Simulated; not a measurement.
`B[Si](F)(F)[SiH3]` + `CN[SiH2]O` → `CN([SiH3])[SiH2]O` + `B[SiH](F)F`  (cleavage of the Si–Si bond)

Computed with an electronic-structure code on PBE0-D4/def2-TZVP structures; ΔE is electronic, products minus reactants. CCSD(T)/CBS adds triple-zeta CCSD(T) − MP2 to the extrapolated MP2 energy (def2 sets, frozen cores). One conformer a species, not always the lowest.

```
            species  HF/CBS(def2) energy (Eh)
`B[Si](F)(F)[SiH3]`                -804.59063
        `CN[SiH2]O`                -460.36646
`CN([SiH3])[SiH2]O`                -750.50525
       `B[SiH](F)F`                -514.47911
```

Task: Work out ΔE.

Result: ΔE = (-750.50525) + (-514.47911) − (-804.59063) − (-460.36646) = -0.02727 Eh = -0.74 eV. CCSD(T)/CBS gives -0.64 eV.

Largest T1 diagnostic among the species: 0.013.

The D4 term adds −0.06 eV with B3LYP and −0.03 eV with PBE0; it sums over pairs of atoms, weighted by their polarisabilities, and B3LYP, whose exchange is more repulsive, gets the larger term. From PBE to PBE0 (25 % exact exchange), in def2-TZVPP and without D4, ΔE moves by −0.09 eV.

B3LYP here is the variant with VWN-RPA as its local correlation; programs differ in this.

Wall times of runs on species here: PBE0-D4/def2-TZVP vibrational analysis (3 runs), 64 s to 2.4 min each. They ran on 2 to 4 threads of Arm Neoverse V1 or Arm Neoverse V2. Shared hosts; development build.
